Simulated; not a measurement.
The promethium ion Pm4+, configuration [Kr] 4d10 4f3 5s1 5p6 6p1 (not the ground configuration). All-electron calculation, scalar-relativistic Kohn-Sham, PW91, spin-unpolarised, spherical densities, finite nucleus; Fermi nuclear charge, rms radius 4.962 fm. Program: a radial shooting solver on a logarithmic mesh with Libxc functionals.

Normalised radial functions P(r) = r R(r), r in bohr:

r               6s
0.0008246   0.0170
0.001291    0.0246
0.00202     0.0350
0.003162    0.0483
0.004949    0.0634
0.007746    0.0765
0.01222     0.0784
0.01913     0.0539
0.02994    -0.0098
0.04686    -0.0960
0.07334    -0.1217
0.1148      0.0110
0.1797      0.1808
0.2812      0.0292
0.4402     -0.2646
0.6889      0.0317
1.087       0.4125
1.701      -0.1490
2.663      -0.7171
4.168      -0.3735
6.523      -0.0389
10.21      -0.0004

6s (empty): eigenvalue -33.668 eV, 5 radial nodes at r = 0.0283, 0.112, 0.292, 0.672, 1.57 bohr, <r> = 2.89 bohr, 90 % of the charge inside 4.04 bohr.

Run time: the calculation behind this took 0.19 s (wall time) on one thread (processor not recorded).
